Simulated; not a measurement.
Reactions of `B[O][AlH][BH2]`.

Gas-phase electronic energies from the program, PBE0-D4/def2-TZVP geometries. CCSD(T)/CBS adds triple-zeta CCSD(T) − MP2 to the extrapolated MP2 energy (def2 sets, frozen cores). This one scheme is used for every species. Functionals use def2-TZVPP. For Ge outer-core shells are correlated without core-valence functions, which leaves a few kJ/mol of doubt a bond. Scalar relativity is left out up to krypton. One conformer a species, not always the lowest.

```
                                                                                     reaction  CCSD(T)/CBS(def2) (eV)
                                `B[O][AlH][BH2]` + `BN[SiH3]` → `BNB` + `[BH2][AlH][O][SiH3]`                   -0.32
                      `B[O][AlH][BH2]` + `[OH][AlH][OH]` → `B[O][AlH][OH]` + `[BH2][AlH][OH]`                   -0.01
                                `B[O][AlH][BH2]` + `C[SiH2]O` → `[BH2][AlH][O][SiH2]C` + `BO`                   -0.26
                `B[O][AlH][BH2]` + `S[CH2][GeH2][Cl]` → `B[O][AlH][CH2]S` + `[BH2][GeH2][Cl]`                       ?
            `B[O][AlH][BH2]` + `[CH3][Zn][S][SiH3]` → `[BH2][Zn][S][SiH3]` + `B[O][AlH][CH3]`                   -0.33
                     `B[O][AlH][BH2]` + `N[SiH2][SiH3]` → `BN[SiH2][SiH3]` + `[BH2][AlH][OH]`                       ?
                    `B[O][AlH][BH2]` + `[NH2][AlH][OH]` → `B[O][AlH][NH2]` + `[BH2][AlH][OH]`                   -0.01
`B[O][AlH][BH2]` + `[OH][Al]([F])[CH2][SiH3]` → `[BH2][AlH][CH2][SiH3]` + `B[O][Al]([OH])[F]`                       ?
                            `B[O][AlH][BH2]` + `CB[SiH2]SC` → `B[O][AlH][CH3]` + `BS[SiH2]BC`                   -1.91
                                    `B[O][AlH][BH2]` + `BN(C)C` → `BN(B)C` + `B[O][AlH][CH3]`                   -2.05
```

Question: Fill in the missing values. (Estimate.)

Answer: Computed: `B[O][AlH][BH2]` + `S[CH2][GeH2][Cl]` → `B[O][AlH][CH2]S` + `[BH2][GeH2][Cl]`: -0.29 eV; `B[O][AlH][BH2]` + `N[SiH2][SiH3]` → `BN[SiH2][SiH3]` + `[BH2][AlH][OH]`: 0.00 eV; `B[O][AlH][BH2]` + `[OH][Al]([F])[CH2][SiH3]` → `[BH2][AlH][CH2][SiH3]` + `B[O][Al]([OH])[F]`: +0.20 eV.

Largest T1 diagnostic: 0.014, for `BS[SiH2]BC`.

Wall times of runs on species here (5 to 14 atoms): PBE0-D4/def2-TZVPP single point (27 runs), 0.45 to 7.5 s each on 2 to 4 threads; PBE0-D4/def2-TZVP relaxation (27 runs), 2.6 s to 2 min each on 2 to 4 threads; CCSD(T)/def2-TZVPP single point (25 runs), 2.5 s to 9.5 min each on 2 to 4 threads, plus one NVIDIA H100 GPU for 2 of the runs; PBE0-D4/def2-TZVP vibrational analysis (22 runs), 11 s to 5 min each on 2 to 4 threads. They ran on various AMD EPYC, Arm Neoverse and Intel Xeon processors (where recorded). Some hosts and some GPUs were shared with other jobs. The program was a development build.
